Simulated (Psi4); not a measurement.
C3H5, doublet (typed; the unrestricted solution is spin-contaminated), geometry from GFN2-xTB, with bond 3-1 at 1.25 times its length.

Here is a job for Psi4.
```
memory 2 GB

molecule mol {
0 2
  C     1.219304   -0.012559   -0.151920
  C    -0.050356    0.420887    0.136223
  H     1.440697   -1.272206   -0.568195
  H     2.071795    0.634233   -0.055479
  H    -0.172892    1.445064    0.467704
  C    -1.174911   -0.358483    0.031830
  H    -2.150568    0.024173    0.268577
  H    -1.108971   -1.382263   -0.292658
}

set basis 3-21g
set reference uhf
set stability_analysis follow
set scf_type pk

energy('scf')
print_variables()
```

### Question
What does this run give for the dipole moment, <S^2>?

### Answer

```json
{
  "dipole_moment": "0.23 D",
  "<S^2>": "0.971"
}
```

These values belong to the state on which the SCF converged, which isn't shown to be the lowest.
